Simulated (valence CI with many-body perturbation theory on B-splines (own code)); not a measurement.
**Forbidden lines of Pa76+**

Calculated by configuration interaction combined with many-body perturbation theory (CI+MBPT): five valence electrons over a frozen Dirac-Fock core [Ne], a basis of 9 s, 9 p, 8 d, 6 f, 3 g, 1 h functions for each j, with the one-electron correlation potential Σ1, the two-electron term Σ2, the three-electron term Σ3, Breit, model QED; selected CI, second order for the rest (own B-spline code, finite nucleus).

No measured spectrum was set against this ion. As an estimate, large intervals hold to a few tenths of a per cent, small ones and those within an open d or f shell to about a per cent. Among the levels kept, up to 620 cm⁻¹ of a level comes from second order outside the variational space, and about a tenth of that is noise between levels of different J, which matters for small intervals.

Lines 1 to 15 of 15 in falling wavelength, among levels below 138.20 Ry, chosen from the decays that carry over 1 % of a level's rate. Wavelengths and rates use the calculated energies. Electric multipoles are in the length gauge, E1 and E2 with the static RPA response of the core. S is in atomic units (e²a₀⁴ for E2 and M2, e²a₀⁶ for E3), for M1 in squared Bohr magnetons. Weak lines are less certain than strong ones. Lines between different terms over intervals too small for the method are left out, as are lines whose strength nearly cancels. The highest levels of a list are the least certain.

Levels are named by their leading jj configuration (3d3/2^4 stands for four electrons in 3d with j = 3/2), which in mixed levels can hold well under half, so a name can repeat and another be missing. Letters in brackets count levels of one name in rising energy.

| λ vac (Å) | Upper | Lower | Type | A (s⁻¹) | S (a.u.) |
| --- | --- | --- | --- | --- | --- |
| 58.39 | (3s^2 3p1/2 3p3/2 3d5/2) J=9/2 | (3s^2 3p1/2 3p3/2 3d3/2) J=7/2 | M1 | 5.44e+07 | 4.02e+00 |
| 13.20 | (3s^2 3p1/2 3p3/2 3d5/2) J=7/2 [a] | (3s^2 3p1/2^2 3d5/2) J=5/2 | M1 | 4.69e+09 | 3.20e+00 |
| 12.98 | (3s^2 3p1/2 3p3/2 3d5/2) J=9/2 | (3s^2 3p1/2^2 3d5/2) J=5/2 | E2 | 2.15e+08 | 7.07e-04 |
| 12.95 | (3s^2 3p1/2 3p3/2 3d3/2) J=5/2 [a] | (3s^2 3p1/2^2 3d3/2) J=3/2 | M1 | 2.60e+09 | 1.26e+00 |
| 12.89 | (3s^2 3p1/2 3p3/2^2) J=3/2 | (3s^2 3p1/2^2 3p3/2) J=3/2 | M1 | 8.03e+09 | 2.55e+00 |
| 12.89 | (3s^2 3p1/2 3p3/2^2) J=3/2 | (3s^2 3p1/2^2 3p3/2) J=3/2 | E2 | 1.19e+08 | 1.50e-04 |
| 12.88 | (3s^2 3p1/2 3p3/2 3d3/2) J=1/2 [a] | (3s^2 3p1/2^2 3d3/2) J=3/2 | M1 | 5.07e+09 | 8.02e-01 |
| 12.75 | (3s^2 3p1/2 3p3/2 3d3/2) J=7/2 | (3s^2 3p1/2^2 3d3/2) J=3/2 | E2 | 2.52e+08 | 6.05e-04 |
| 12.70 | (3s^2 3p1/2 3p3/2^2) J=5/2 | (3s^2 3p1/2^2 3p3/2) J=3/2 | M1 | 1.35e+09 | 6.14e-01 |
| 12.70 | (3s^2 3p1/2 3p3/2^2) J=5/2 | (3s^2 3p1/2^2 3p3/2) J=3/2 | E2 | 4.30e+08 | 7.60e-04 |
| 12.44 | (3s^2 3p1/2 3p3/2^2) J=1/2 | (3s^2 3p1/2^2 3p3/2) J=3/2 | M1 | 4.29e+09 | 6.11e-01 |
| 12.44 | (3s^2 3p1/2 3p3/2^2) J=1/2 | (3s^2 3p1/2^2 3p3/2) J=3/2 | E2 | 3.38e+08 | 1.80e-04 |
| 8.157 | (3s 3p1/2^2 3p3/2 3d3/2) J=7/2 | (3s^2 3p1/2^2 3p3/2) J=3/2 | E2 | 1.45e+09 | 3.74e-04 |
| 8.109 | (3s 3p1/2^2 3d3/2^2) J=5/2 | (3s^2 3p1/2^2 3d3/2) J=3/2 | E2 | 3.09e+09 | 5.81e-04 |
| 7.962 | (3s 3p1/2^2 3d3/2^2) J=1/2 | (3s^2 3p1/2^2 3d3/2) J=3/2 | E2 | 2.33e+09 | 1.33e-04 |

Cost: the run behind this took 2.9 min (wall time) on one thread of Arm Neoverse V1. The host was shared, so the time is rough.
